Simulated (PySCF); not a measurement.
Geometry (Å), X unknown:
```
atom      x      y      z
  X1   0.00   0.00   0.00
  C2  -0.02  -0.01   2.07
  O3  -0.03  -0.02   3.22
  C4   0.02   0.01  -2.07
  O5   0.03   0.02  -3.21
  C6   2.08   0.00   0.02
  O7   3.22   0.01   0.03
  C8  -2.07  -0.01  -0.02
  O9  -3.21  -0.01  -0.03
 C10   0.00   2.07   0.01
 O11   0.00   3.21   0.02
 C12   0.00  -2.08  -0.01
 O13   0.01  -3.22  -0.01
```

Total charge 0, multiplicity 1, PBE0-D3(BJ)/def2-SVP geometry.

GIAO shieldings of the other atoms, PBE0, x2c-TZVPall-2c with free s on X and pcSseg-1 elsewhere, two-component X2C with screened spin–orbit coupling, gas phase (PySCF).

| atoms | spin-free (ppm) | with spin–orbit (ppm) |
| --- | --- | --- |
| O3/O5/O7/O9/O11/O13 | -81.7 | -82.8 |
| C2/C4/C6/C8/C10/C12 | -27.7 | -17.8 |

The difference holds spin–orbit coupling.

What is X, and roughly what is its own shielding with spin–orbit coupling?

Answers

X is tungsten (W); σ = 8368 ppm at X1. The compound is W(CO)6, C$_{6}$O$_{6}$W.

Of two timed runs behind this (inputs of 13 atoms), the shorter took 3.9 min of wall time and the longer 14 min, on one thread of Intel Xeon Platinum 8488C. The hosts were shared, so the times are rough.
